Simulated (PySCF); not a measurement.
## TDDFT excited states: C2H8AuP

Species: Au(PMe2H)H, C2H8AuP (singlet state).
Bonds: Au1–P2, P2–C3, P2–C4. Hydrogens: H12 on Au1; H5 on P2; H6, H7, H8 on C3; H9, H10, H11 on C4.

Theory: TDDFT CAM-B3LYP/def2-SVPD, vertical, gas phase, core orbitals frozen in the response, def2 core potentials past Kr in PySCF. Geometry: PBE0-D3(BJ)/def2-SVP; no solvent, vibrations or thermal averaging. Spin–orbit coupling is left out.

```csv
state,λ (nm),E (eV),f,|μ| (D),"main configurations (H = HOMO, L = LUMO)"
S1,230.6,5.38,0.084,2.03,"H→L (80%), H→L+2 (11%)"
S2,230.1,5.39,0.083,2.02,H→L+1 (88%)
S3,202.1,6.13,0.0000,0.02,"H-3→L (42%), H-2→L+1 (42%), H-3→L+2 (10%)"
S4,202.0,6.14,0.0000,0.02,"H-2→L (43%), H-3→L+1 (40%), H-2→L+2 (10%)"
S5,198.9,6.23,0.0004,0.14,"H-1→L (56%), H-3→L+1 (18%), H-2→L (9%)"
S6,198.6,6.24,0.0005,0.14,"H-1→L+1 (60%), H-2→L+1 (17%), H-3→L (11%)"
S7,193.2,6.42,0.024,1.00,"H-1→L (25%), H→L+2 (18%), H-3→L+1 (18%)"
S8,190.8,6.50,0.094,1.95,"H-1→L+1 (34%), H-2→L+1 (28%), H-3→L (24%)"
S9,186.9,6.63,0.073,1.70,"H-4→L+1 (32%), H→L+2 (25%)"
S10,186.8,6.64,0.0042,0.41,"H-4→L (69%), H-4→L+2 (14%), H-5→L+1 (9%)"
```

Triplets (Tamm–Dancoff): T1 4.75 eV, H→L (73%), H→L+2 (18%); T2 4.76 eV, H→L+1 (84%), H→L+4 (8%); T3 5.70 eV, H-1→L (75%); T4 5.77 eV, H-1→L+1 (79%).

The lowest singlet lies at 5.38 eV (231 nm, ultraviolet) and is of moderate strength; its leading configuration is HOMO→LUMO (80%). The strongest level in the table is S8 at 6.50 eV (191 nm, f = 0.094). S3/S4 and S9/S10 lie within about 0.01 eV of each other in each set. For S1 the Löwdin share of gold is 62% in HOMO and 32% in LUMO; for S8 the Löwdin share of gold is 41% in HOMO-1 and 45% in LUMO+1. Of the 10 states listed, 5 reach f = 0.01 and 4 stay under 0.0005. Weighted by f, the mean energy of these states is 6.01 eV. Orbital energies (eV): HOMO-3 -9.46, HOMO-2 -9.46, HOMO-1 -8.99, HOMO -7.86, LUMO 0.43, LUMO+1 0.51, LUMO+2 1.27. All these states lie below the vertical ionisation energy of 8.71 eV (ΔSCF). Singlets were solved by full linear response, triplets in the Tamm–Dancoff approximation.

Time: 94 s of wall time (grids of density and orbitals included). Hardware: x86-64 server, one thread (shared host).
